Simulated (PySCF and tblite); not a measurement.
Values are calculated unless marked as measured or tabulated.
System: C₈H₈O, numbered as in [CH:1]1=[CH:2][C@H:3]2[C@H:4]3[CH:5]=[CH:6][C@@H:7]1[O:8][C@@H:9]23.

Motion: Cope rearrangement (breaking C3–C4, making C1–C6). GFN2-xTB gives an electronic barrier of 11.4 kcal/mol.

CAM-B3LYP/pcSseg-1 + D3(BJ) on PBE0-D3(BJ)/def2-SVP geometries gives 11.4 kcal/mol and k(298 K) = 1.5×10⁵ s⁻¹.

(1) What does PBE0/cc-pVDZ + D3(BJ) give on PBE0-D3(BJ)/def2-SVP geometries?

(2) At the first level the ¹³C lines of C1, C6 / C3, C4 span 2308 Hz and merge at 251 K (80 MHz). What does the second level predict?

Programs: tblite and PySCF.

## Answers

(1) A barrier of 8.7 kcal/mol, 2.7 below the first DFT barrier (from unrounded values) and, with GFN2-xTB thermal terms, ΔG‡(298 K) = 7.7 kcal/mol and k = 1.4×10⁷ s⁻¹ (1 equivalent path).

(2) A span of 2059 Hz and merging at 186 K.

Cost: the run behind this (17 atoms in its input) took 5.4 min on one thread of Arm Neoverse V1, with a peak memory of 1 GiB. The host was shared with other jobs.
